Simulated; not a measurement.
Question: Isoelectronic series with 80 electrons, all held in the configuration [Hg], which need not be the ground one along the series. Calculated with a radial shooting solver on a logarithmic mesh with Libxc functionals: scalar-relativistic Kohn-Sham, r2SCAN, spin-polarised, spherical densities, finite nucleus; meta-GGA in the generalised Kohn-Sham scheme; Fermi nuclear charge, rms radius of each element as measured or else 0.836 A^(1/3) + 0.57 fm. Total energies (hartree) and mean radii <r> (bohr):

| ion | E (hartree) | 6s | 5d | 5p |
|---|---|---|---|---|
| U12+ | -27929.9421 | 1.301 | 0.8517 | 0.7426 |
| Pu14+ | -29501.8238 | 1.215 | 0.8033 | 0.7083 |
| Cm16+ | -31131.6702 | 1.141 | 0.7609 | 0.6771 |
| Fm20+ | -34569.0844 | 1.018 | 0.6896 | 0.6222 |
| No22+ | -36381.5437 | 0.9656 | 0.6592 | 0.5980 |
| Rf24+ | -38258.9220 | 0.9185 | 0.6316 | 0.5755 |
| Sg26+ | -40204.8069 | 0.8756 | 0.6064 | 0.5546 |

Estimate the row of Cf18+.

Answer: E (hartree) -32819.9640; 6s 1.076; 5d 0.7233; 5p 0.6485.

Cost: 8 timed runs behind this took 0.26 to 0.28 s of wall time each (median 0.27 s), on one thread (processor not recorded).
